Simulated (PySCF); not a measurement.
The same groups moved round the core (naphthalene chloro+silyl). All species are isolated molecules in the gas phase. Strings in code marks are SMILES.

These are PySCF with B3LYP-D3(BJ)/def2-TZVP // PBE0-D4/def2-SVP values and carry that method's errors. All candidates: neutral, multiplicity 1. B3LYP has the VWN-RPA correlation part, as in Gaussian. Excitations are Tamm–Dancoff values on a coarser integration grid. The basis has no diffuse functions, so Rydberg states are missing or too high.

| Property | Value |
|---|---|
| dipole moment | 0.71 D |
| brightest of the four lowest singlets (TDA) | 5.76 eV |
| LUMO | -1.77 eV |

Q: Identify which member has these values.
A) `[SiH3]c1cc(Cl)c2ccccc2c1`
B) `[SiH3]c1ccc2c(Cl)cccc2c1`
C) `[SiH3]c1ccc2cc(Cl)ccc2c1`
D) `[SiH3]c1cccc2cc(Cl)ccc12`

A: C, `[SiH3]c1ccc2cc(Cl)ccc2c1`. The others give `[SiH3]c1ccc2c(Cl)cccc2c1`: 1.25 D, 5.77 eV, -1.78 eV; `[SiH3]c1cccc2cc(Cl)ccc12`: 1.37 D, 5.78 eV, -1.85 eV; `[SiH3]c1cc(Cl)c2ccccc2c1`: 1.64 D, 4.34 eV, -1.78 eV
